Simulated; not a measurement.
Question: These are the eigenvalues of the occupied orbitals of an atom or ion with whole-number occupations (hartree). Calculated with a radial shooting solver on a logarithmic mesh with Libxc functionals: scalar-relativistic Kohn-Sham, exchange-only PBE, spin-polarised, spherical densities, point nucleus.

orbital  eigenvalue
1s up     -5297.841
1s down   -5297.758
2s up     -1157.791
2s down   -1157.740
2p up     -966.1883
2p down   -966.1397
3s up     -417.4567
3s down   -417.3694
3p up     -364.3740
3p down   -364.2778
3d up     -326.0219
3d down   -325.9382
4s up     -208.9852

Which element is it, and in what charge state? The configuration may be excited. Open shells, if any, are filled with parallel spins first.

Answer: Z = 99, einsteinium, charge +70: Es70+ in [Ar] 3d10 4s1. The list shows which subshells hold electrons but not how many an open one holds; the 1s level, -5297.8 hartree, gives Z - s = 102.9 by -(Z - s)^2/2, which with screening and relativity narrows Z to a few neighbours, and the depths of the outer levels then fix element, charge and occupations together.

The calculation behind this took 0.19 s of wall time on one thread (processor not recorded).
